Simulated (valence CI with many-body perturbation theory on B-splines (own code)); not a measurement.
**Hyperfine factors and g values of Fm28+**

Computed by relativistic CI+MBPT: four valence electrons over a frozen Dirac-Fock core [Xe] 4f14, a basis of 7 s, 7 p, 8 d, 6 f, 4 g, 1 h functions for each j, with the one-electron correlation potential Σ1 (screened to all orders), the two-electron term Σ2, the three-electron term Σ3, Breit, model QED; selected single and double excitations, second order for the rest, scaled by the run's own slope (own B-spline code, finite nucleus).

No measured spectrum was set against this ion. As an estimate, large intervals hold to a few tenths of a per cent, small ones and those within an open d or f shell to about a per cent. Excitations out of the core, of the other parity, are not computed and may begin above about 98.5 eV (a cautious bound); beyond it only levels of the ground parity were kept, without lifetimes.

A/g_I is the dipole constant over the nuclear g factor μ/I (μ in nuclear magnetons, uniformly magnetised nucleus), B/Q the quadrupole constant per barn. Both hold the static response of the core; the bare values leave it out. Large factors of s and p1/2 electrons are usually good to 5 to 10 %; those of open d and f shells near neutrality can be off by tens of per cent, and small factors of p3/2, d and f electrons come from cancelling terms and can be off by a factor of two or in sign, in half-filled shells by more. B is blank for J = 1/2, where it vanishes, and for nearly pure S terms. Energies count from the lowest level. Levels with J = 0 are left out.

Levels are named by their leading jj configuration (3d3/2^4 stands for four electrons in 3d with j = 3/2), which in mixed levels can hold well under half, so a name can repeat and another be missing. Letters in brackets count levels of one name in rising energy.

| Level | E (cm⁻¹) | g | A/g_I (MHz) | A/g_I bare | B/Q (MHz/b) | B/Q bare |
| --- | --- | --- | --- | --- | --- | --- |
| (5d3/2^3 5d5/2) J=1 | 132490 | 1.498 | -5070 | -2020 | 3730 | 3290 |
| (5d3/2^3 5d5/2) J=4 | 160070 | 1.066 | 11000 | 11900 | -507 | -1050 |
| (5d3/2^3 5d5/2) J=2 | 163860 | 1.205 | 6170 | 7820 | 13700 | 12500 |
| (5d3/2^3 5d5/2) J=3 | 170700 | 1.119 | 9410 | 10700 | 10600 | 9420 |
| (5d3/2^2 5d5/2^2) J=2 [a] | 284930 | 1.298 | 677 | 2380 | 7690 | 7070 |
| (5d3/2^2 5d5/2^2) J=4 [a] | 292050 | 1.148 | 8050 | 9370 | -6490 | -6280 |
| (5d3/2^2 5d5/2^2) J=3 [a] | 294070 | 1.186 | 5960 | 7340 | 1990 | 1770 |
| (5d3/2^2 5d5/2^2) J=5 | 304570 | 1.087 | 9780 | 10700 | 10700 | 9530 |
| (5d3/2^2 5d5/2^2) J=1 | 312150 | 1.069 | 11800 | 12900 | 2040 | 1760 |
| (5d3/2^2 5d5/2^2) J=6 | 312770 | 1.074 | 10500 | 11400 | 13500 | 12000 |
| (5d3/2^2 5d5/2^2) J=3 [b] | 319520 | 1.067 | 11400 | 12400 | 2600 | 2350 |
| (5d3/2^2 5d5/2^2) J=4 [b] | 322440 | 1.036 | 11700 | 12300 | -2600 | -2170 |
| (5d3/2^2 5d5/2^2) J=2 [b] | 324280 | 1.078 | 10300 | 11200 | 6280 | 5690 |
| (5d3/2^2 5d5/2^2) J=2 [c] | 350390 | 0.980 | 14600 | 15100 | -2560 | -2460 |
| (5d3/2^2 5d5/2^2) J=4 [c] | 359770 | 1.186 | 6670 | 8190 | 21200 | 19200 |
| (5d3/2^2 5d5/2^2) J=2 [d] | 384530 | 1.112 | 9820 | 11000 | -7700 | -6850 |
| (5d3/2 5d5/2^3) J=4 [a] | 444780 | 1.174 | 6250 | 7520 | -13300 | -12200 |
| (5d3/2 5d5/2^3) J=3 [a] | 446530 | 1.212 | 4120 | 5460 | 2370 | 2390 |
| (5d3/2 5d5/2^3) J=1 [a] | 456720 | 1.016 | 10200 | 10200 | 4620 | 4000 |
| (5d3/2 5d5/2^3) J=5 | 461230 | 1.142 | 7960 | 9180 | -8440 | -7790 |
| (5d3/2 5d5/2^3) J=6 | 464000 | 1.087 | 9650 | 10500 | 17200 | 15900 |
| (5d3/2 5d5/2^3) J=2 [a] | 476120 | 1.064 | 11200 | 12100 | 9720 | 8550 |
| (5d3/2 5d5/2^3) J=3 [b] | 480820 | 1.090 | 9670 | 10600 | 3490 | 3550 |
| (5d3/2 5d5/2^3) J=1 [b] | 508410 | 1.408 | -933 | 1850 | -8550 | -7630 |
| (5d3/2 5d5/2^3) J=3 [c] | 509680 | 1.061 | 10800 | 11600 | 16800 | 15100 |
| (5d3/2 5d5/2^3) J=4 [b] | 512890 | 1.053 | 11000 | 11700 | 16700 | 15500 |
| (5d3/2 5d5/2^3) J=2 [b] | 518610 | 1.123 | 8800 | 9940 | -22500 | -20400 |
| (5d5/2^4) J=4 | 618210 | 1.169 | 6260 | 7480 | -14200 | -12700 |
| (5d5/2^4) J=2 | 636960 | 1.122 | 7010 | 7790 | 10300 | 9190 |
| (5d3/2^3 6s) J=1 | 1560000 | 0.377 | -187000 | -177000 | -7830 | -7250 |
| (5d3/2^3 6s) J=2 | 1566600 | 1.077 | 226000 | 215000 | -16000 | -14800 |

The calculation behind this needed 2 min (wall time) on one thread of Intel Xeon at 2.3 GHz. The host was shared with other jobs.
